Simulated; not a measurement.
Cu+, configuration [Ne] 3s1 3p6 3d10 4s1 (not the ground configuration).

All-electron calculation, scalar-relativistic Kohn-Sham, AM05, spin-polarised, spherical densities, finite nucleus; open shells are filled with parallel spins first; Fermi nuclear charge, rms radius 3.8823 fm. Program: a radial shooting solver on a logarithmic mesh with Libxc functionals.

Energy parts (eV):
total: -44843.529
kinetic: 45493.944
electron-nucleus: -107655.152
Hartree: 19071.296
exchange-correlation: -1753.617

Orbitals (lengths in bohr, moments of r in powers of bohr; <r^-3> diverges for s and p1/2):
1s up: occ. 1; eigenvalue (eV) -8855.058; <r^2> 0.003664; <r^4> 0.00003452; <1/r> 29.12
1s down: occ. 1; eigenvalue (eV) -8854.250; <r^2> 0.003664; <r^4> 0.00003452; <1/r> 29.12
2s up: occ. 1; eigenvalue (eV) -1077.806; <r^2> 0.06543; <r^4> 0.007443; <1/r> 6.321
2s down: occ. 1; eigenvalue (eV) -1077.097; <r^2> 0.06541; <r^4> 0.007436; <1/r> 6.321
2p up: occ. 3; eigenvalue (eV) -933.5696; <r^2> 0.05233; <r^-3> 705.6; <r^4> 0.005538; <1/r> 6.208
2p down: occ. 3; eigenvalue (eV) -932.8655; <r^2> 0.05231; <r^-3> 705.7; <r^4> 0.005532; <1/r> 6.208
3s up: occ. 1; eigenvalue (eV) -130.8874; <r^2> 0.5805; <r^4> 0.5492; <1/r> 2.007
3s down: occ. 0; eigenvalue (eV) -129.2195; <r^2> 0.5832; <r^4> 0.5547; <1/r> 2.002
3p up: occ. 3; eigenvalue (eV) -88.4286; <r^2> 0.6510; <r^-3> 91.34; <r^4> 0.7501; <1/r> 1.858
3p down: occ. 3; eigenvalue (eV) -86.8522; <r^2> 0.6549; <r^-3> 90.85; <r^4> 0.7593; <1/r> 1.853
3d up: occ. 5; eigenvalue (eV) -20.4609; <r^2> 1.132; <r^-3> 8.424; <r^4> 3.549; <1/r> 1.464
3d down: occ. 5; eigenvalue (eV) -19.0966; <r^2> 1.141; <r^-3> 8.368; <r^4> 3.624; <1/r> 1.459
4s up: occ. 1; eigenvalue (eV) -14.1867; <r^2> 6.767; <r^4> 74.53; <1/r> 0.5335
4s down: occ. 0; eigenvalue (eV) -12.8830; <r^2> 7.074; <r^4> 83.83; <1/r> 0.5278

The highest occupied level is 4s up at -14.187 eV. The configuration is held as typed, so some empty levels lie below it. Summed over all electrons, <r^2> = 23.08 bohr^2, which gives a Langevin (diamagnetic) susceptibility term of -18.3 x 10^-6 cm^3/mol. The spin density at the nucleus is 156.0 e/bohr^3 (1s 1.0, 2s 0.2, 3s 144.1, 4s 10.7).

Time and hardware: the calculation behind this took 0.12 s on one thread (processor not recorded).
